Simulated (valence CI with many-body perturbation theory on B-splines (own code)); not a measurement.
**Questions on Hs69+**

Method: valence CI with perturbative core correlation (CI+MBPT): three valence electrons over a frozen Dirac-Fock core [Kr], radial functions for each j: 7 s, 7 p, 8 d, 6 f, 4 g, 1 h, with the one-electron correlation potential Σ1, the two-electron term Σ2, the three-electron term Σ3, Breit, model QED; selected CI, second order for the rest, scaled by the run's own slope (own B-spline code, finite nucleus).

No measured spectrum was set against this ion. As an estimate, large intervals hold to a few tenths of a per cent, small ones and those within an open d or f shell to about a per cent. The list stops below the first excitations out of the core. Only levels of the ground parity were solved; by the run's estimate the other parity begins above the list, which can be wrong where configurations are misplaced.

Levels are named by their leading jj configuration (3d3/2^4 stands for four electrons in 3d with j = 3/2), which in mixed levels can hold well under half, so a name can repeat and another be missing.

Rates and lifetimes use the calculated energies. Strong lines usually hold to 10 to 20 %, long lifetimes can be off by a factor of two.

Q: What is the ground level?

A: (4d3/2^3) J=3/2, composition 44 % 4d3 2D + 37 % 4d3 4F + 13 % 4d3 2P, g = 0.763.

Q: What is the ionisation energy?

A: 5117.9 eV; NIST lists 5110 ± 50 eV (theoretical).

Q: How well does LS coupling describe the low levels?

A: Among the lowest 7 levels the leading LS term, summed over configurations, holds 53 % on average. For single configurations the figures are 53 % in LS and 100 % in jj coupling. Terms mix most in the J = 3/2 level at 1057600 cm⁻¹, where the leading one holds 38 %.

The calculation behind this took 52 s on one thread of Arm Neoverse N1. The host was shared, so the time is rough.
